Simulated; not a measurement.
# Ligand exchange: C3H5F + Si(CH3)3(NH2) → C3H7N + Si(CH3)3F

Species: C3H5F (allyl fluoride) `C=CCF`, singlet; Si(CH3)3(NH2), singlet; C3H7N (allylamine) `C=CCN`, singlet; Si(CH3)3F (trimethylsilyl fluoride), singlet. The partners trade F for NH2: C–F and Si–NH2 bonds give way to C–NH2 and Si–F.

Shapes, held fixed at every level: PBE0-D4/def2-TZVP. Flexible molecules stand in one conformer, not always the lowest. Programs: an electronic-structure code. Electronic energies: no zero-point or thermal term.

(1) Estimate ΔE of this reaction.

Answers

(1) The highest level, CCSD(T)/CBS estimate, gives ΔE = -104.6 kJ/mol; the levels span -106.6 to -99.0. The column of differences is taken from that level and isn't an error. No measured value is set beside it here. The CBS estimate extrapolates MP2 from def2-TZVPP and def2-QZVPP and adds CCSD(T) − MP2 in the triple-zeta set, cores frozen. Core time is wall time times threads, on shared x86 and Arm servers, and rough.

| level | kind | ΔE (kJ/mol) | less CCSD(T)/CBS estimate | core time (sum over the molecules) |
| --- | --- | --- | --- | --- |
| HF/def2-TZVPP | Hartree–Fock | -104.2 | +0.4 | – |
| r2SCAN-D4/def2-TZVPP | meta-GGA | -100.4 | +4.2 | 56 s |
| PBE0-D4/def2-TZVPP | global hybrid | -99.0 | +5.6 | 39 s |
| wB97X-V/def2-TZVPP | range-separated hybrid | -99.9 | +4.7 | 96 s |
| B2PLYP/def2-TZVPP | double hybrid | -102.9 | +1.7 | 68 s |
| MP2/def2-TZVPP | perturbation theory | -106.6 | -2.0 | – |
| CCSD(T)/def2-TZVPP | coupled cluster or CI | -103.1 | +1.5 | 48 min |
| CCSD(T)/CBS estimate | coupled cluster or CI | -104.6 | 0.0 | 54 min |

Time and hardware: 24 of the runs behind this (inputs of 9 to 16 atoms) took 1.8 s to 4.2 min of wall time each (median 4.9 s), on 1 to 8 threads of various AMD EPYC and Arm Neoverse processors (where recorded). Some hosts were shared with other jobs. The program was a development build.
